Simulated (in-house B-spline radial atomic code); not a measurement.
The outermost shell (largest non-relativistic mean radius) with and without relativity; Dirac values are averaged over j. Computed with an all-electron radial atomic-structure program (B-spline basis): non-relativistic Hartree-Fock and Dirac-Hartree-Fock, averages of the configuration (point nuclei without relativity, finite nuclei with it).

For ions that NIST doesn't list, the configuration is carried over from the isoelectronic series.

| ion | configuration | outermost shell | radius non-relativistic (bohr) | radius Dirac (bohr) | radius change (%) | level non-relativistic (eV) | level Dirac (eV) | spin-orbit splitting (eV) |
| --- | --- | --- | --- | --- | --- | --- | --- | --- |
| Al4+ | [He] 2s2 2p5 | 2s | 0.60183 | 0.60013 | -0.28266 | -199.295 | -199.9 | - |
| Se4+ | [Ar] 3d10 4s2 | 4s | 1.6448 | 1.621 | -1.448 | -64.852 | -65.824 | - |
| Rh4+ | [Kr] 4d5 | 4d | 1.2962 | 1.3052 | 0.69613 | -62.916 | -62.191 | 0.52466 |
| Sn4+ | [Kr] 4d10 | 4d | 1.0591 | 1.0653 | 0.59191 | -78.275 | -77.321 | 1.1566 |
| Xe4+ | [Kr] 4d10 5s2 5p2 | 5p | 1.9823 | 1.9583 | -1.2102 | -52.527 | -52.969 | 1.8288 |
| Nd4+ | [Xe] 4f2 | 5p | 1.6142 | 1.5874 | -1.6601 | -68.064 | -68.988 | 3.9647 |
| Pb4+ | [Xe] 4f14 5d10 | 5d | 1.24 | 1.2522 | 0.98289 | -71.512 | -69.678 | 2.8628 |
| Lv4+ | [Rn] 5f14 6d10 7s2 | 7s | 2.377 | 1.8628 | -21.632 | -45.700 | -61.267 | - |

Time and hardware: 16 timed runs behind this took 0.03 to 2.4 s of wall time each (median 0.41 s), on one thread (processor not recorded).
